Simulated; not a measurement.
A set of 12 reactions (group exchange), with CCSD(T)/CBS values in kJ/mol:

```csv
reaction,ΔE
`CO[SiH](O)S` + `CSC` → `CCSC` + `O[SiH](O)S`,-58.2
`N[CH2][SnH2][NH2]` + `C#COC` → `C#C[O][SnH2][NH2]` + `CCN`,-139.5
`B[CH2][AlH][GeH3]` + `F[SiH2][AlH2]` → `F[SiH]([AlH2])[GeH3]` + `B[CH2][AlH2]`,14.2
`CSB(Cl)Cl` + `C#CNC` → `CNB(Cl)Cl` + `C#CSC`,-76.3
`S[SiH2][GaH2]` + `[SiH3]CC[SiH3]` → `[SiH3]CC[SiH2][SiH2][GaH2]` + H₂S,21.8
`CB(Cl)CF` + `CCI` → `CBCl` + `CC(I)CF`,29.1
`[Cl][In]([Cl])[CH]1BO1` + `C#N` → `N#[C][In]([Cl])[Cl]` + `B1CO1`,-32.3
`[OH][GeH2][SiH2][SiH3]` + `C=C[SiH2]O` → `O[SiH2]/C=[CH]\[GeH2][OH]` + `[SiH3][SiH3]`,22.0
`C[Si](N)(O)Br` + `BF` → `CBF` + `N[SiH](O)Br`,-2.0
`C[CH2][MgH]` + `CF` → `CCCF` + `[MgH2]`,-8.2
`BB[SiH2]O` + `CC[SiH2]C` → `BC[SiH2]CC` + `B[SiH2]O`,12.8
`C[SiH2]N[SiH](O)O` + `C=S` → `O[SiH2]O` + `C[SiH2]NC=S`,50.2
```

Gas-phase electronic energies from the program, PBE0-D4/def2-TZVP geometries. CBS: MP2 limit from def2 TZ/QZ plus the TZ coupled-cluster correction, frozen cores. This one scheme is used for every species. Functionals use def2-TZVPP. B3LYP here is the variant with VWN-RPA as its local correlation; programs differ in this. def2 core potentials past Kr. For Br, Ga, Ge, I, In, Mg, Sn outer-core shells are correlated without core-valence functions, which leaves a few kJ/mol of doubt a bond. Scalar relativity is left out up to krypton. Each species was taken in one conformer, which may not be the lowest. Close contacts that the SMILES don't draw, and that count in the energies: H···Ga 2.03 Å in `[SiH3]CC[SiH2][SiH2][GaH2]`; H···B 1.34 Å in `BB[SiH2]O`.

Problem. Give the mean, mean absolute and largest difference (level minus CCSD(T)/CBS, kJ/mol) for: PBE-D4, PBE0-D4, B3LYP-D4, ωB97X-V, B2PLYP, PBE0, B3LYP, HF/def2-TZVPP, MP2/def2-TZVPP, CCSD/def2-TZVPP, CCSD(T)/def2-TZVPP, HF/def2-QZVPP, MP2/def2-QZVPP, SCS-MP2/def2-QZVPP. (An estimate is asked.)

Solution. The program gave:
```
             level  mean  mean absolute  largest
            PBE-D4   1.6           10.5    -31.9
           PBE0-D4   0.2            7.3    -22.3
          B3LYP-D4  -0.8            5.5    -16.7
           ωB97X-V  -2.0            5.6    -12.5
            B2PLYP   0.2            5.1     18.2
              PBE0   1.5            7.3    -21.8
             B3LYP   1.6            8.0     26.6
     HF/def2-TZVPP  -4.7           17.3    -84.6
    MP2/def2-TZVPP  -1.0            2.7     -6.4
   CCSD/def2-TZVPP  -1.4            4.3    -18.8
CCSD(T)/def2-TZVPP  -1.1            2.2     -6.2
     HF/def2-QZVPP  -4.6           17.6    -84.1
    MP2/def2-QZVPP  -0.3            3.4      6.9
SCS-MP2/def2-QZVPP  -0.9            3.9     15.3
```

The largest T1 diagnostic in the set is 0.016, for `C=S` (customary mark 0.02).

CCSD(T)/CBS is a level of theory with its own doubt, and the functionals carry their triple-zeta basis error, so these figures describe this set and don't rank the functionals.

Wall times of runs on species here (3 to 19 atoms): PBE-D4/def2-TZVPP single point (48 runs), 0.2 to 14 s each on 2 to 4 threads, plus one NVIDIA H100 GPU for 3 of the runs; B3LYP-D4/def2-TZVPP single point (48 runs), 0.25 to 11 s each on 2 to 4 threads, plus one NVIDIA H100 GPU for 3 of the runs; wB97X-V/def2-TZVPP single point (48 runs), 0.45 to 16 s each on 2 to 4 threads, plus one NVIDIA H100 GPU for 3 of the runs; MP2/def2-QZVPP single point (39 runs), 3.9 to 49 s each on 2 to 4 threads, plus one NVIDIA H100 GPU for 4 of the runs; PBE0-D4/def2-TZVP relaxation (48 runs), 0.6 s to 2.1 min each on 2 to 4 threads, plus one NVIDIA H100 GPU for 4 of the runs; PBE0-D4/def2-TZVP vibrational analysis (36 runs), 2.1 s to 4 min each on 2 to 4 threads. They ran on various AMD EPYC, Arm Neoverse and Intel Xeon processors (where recorded). Some hosts and some GPUs were shared with other jobs. The program was a development build.
